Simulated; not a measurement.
Program: an electronic-structure code. Geometries: PBE0-D4/def2-TZVP. ΔE: electronic, gas phase. CBS: MP2 limit from def2 TZ/QZ plus the TZ coupled-cluster correction, frozen cores. This one scheme is used for every species. DFT in def2-TZVPP. B3LYP here is the variant with VWN-RPA as its local correlation; programs differ in this. Each species was taken in one conformer, which may not be the lowest.

Reaction (hydrogenolysis of a C–S bond): `B[O][AlH][CH2]S` + H₂ → `B[O][AlH][CH3]` + H₂S

`B[O][AlH][CH2]S`:

```xyz
11

B     0.552   -0.405   -2.486
O    -0.255   -0.052   -1.484
Al   -1.146    0.361   -0.120
C    -0.286    0.241    1.632
S     1.418   -0.326    1.491
H     1.230    0.432   -3.024
H     0.584   -1.553   -2.845
H    -2.639    0.827   -0.316
H    -0.332    1.230    2.102
H    -0.875   -0.440    2.255
H     1.749   -0.314    2.794
```

H₂:

```xyz
2

H     0.273    0.248    0.057
H    -0.273   -0.248   -0.057
```

`B[O][AlH][CH3]`:

```xyz
10

B     2.417   -0.009    0.078
O     1.123   -0.029    0.386
Al   -0.521   -0.056    0.779
C    -1.830    0.050   -0.647
H     2.996   -1.044   -0.137
H     2.999    1.045    0.014
H    -0.854   -0.168    2.319
H    -1.367    0.142   -1.632
H    -2.495    0.908   -0.504
H    -2.469   -0.839   -0.656
```

H₂S:

```xyz
3

S    -0.318   -0.252    0.468
H    -0.467   -0.256   -0.865
H     0.785    0.508    0.397
```

Problem. Is it downhill or uphill in electronic energy at CCSD(T)/CBS, and by how much? (Best estimate.)

Solution. The program gave: Downhill: ΔE = -18.8 kcal/mol.

Problem. What do these levels give: PBE-D4, PBE0-D4, B3LYP-D4, PBE, r2SCAN, B3LYP, HF/def2-TZVPP, SCS-MP2/def2-TZVPP, CCSD(T)/def2-TZVPP, HF/def2-QZVPP, MP2/def2-QZVPP, CCSD/CBS(def2)? (Estimate.)

Solution. The calculation gave: PBE-D4 -17.9, PBE0-D4 -18.8, B3LYP-D4 -18.9, PBE -19.6, r2SCAN -19.4, B3LYP -21.6, HF/def2-TZVPP -23.6, SCS-MP2/def2-TZVPP -19.2, CCSD(T)/def2-TZVPP -19.7, HF/def2-QZVPP -23.6, MP2/def2-QZVPP -17.9, CCSD/CBS(def2) -19.9 kcal/mol.

Largest T1 diagnostic among the species: 0.013.

In def2-TZVPP, CCSD(T) changes the Hartree–Fock value by +3.9 kcal/mol (the triples alone add +1.1 kcal/mol) and MP2 changes it by +5.2 kcal/mol. From PBE to PBE0 (25 % exact exchange), in def2-TZVPP and without D4, ΔE moves by −0.7 kcal/mol. The D4 term adds +2.7 kcal/mol with B3LYP and +1.4 kcal/mol with PBE0; it sums over pairs of atoms, weighted by their polarisabilities, and B3LYP, whose exchange is more repulsive, gets the larger term.

Wall-clock times of runs on species here (2 to 11 atoms): PBE-D4/def2-TZVPP single point (4 runs), 0.1 to 3.1 s each on 2 to 4 threads; PBE0-D4/def2-TZVPP single point (4 runs), 0.05 to 3.3 s each on 2 to 4 threads; PBE0-D4/def2-TZVP vibrational analysis (3 runs), 0.15 s to 2.2 min each on 2 threads; CCSD(T)/def2-QZVPP single point (2 runs), 0.15 to 8 s each on 2 threads; PBE0-D4/def2-TZVP relaxation (4 runs), 0.15 s to 1.7 min each on 2 to 4 threads; CCSD(T)/def2-TZVPP single point (4 runs), 0.1 s to 2 min each on 2 to 4 threads. They ran on Arm Neoverse V1 or Arm Neoverse V2 (where recorded). Some hosts were shared, so the times are rough. The program was a development build.
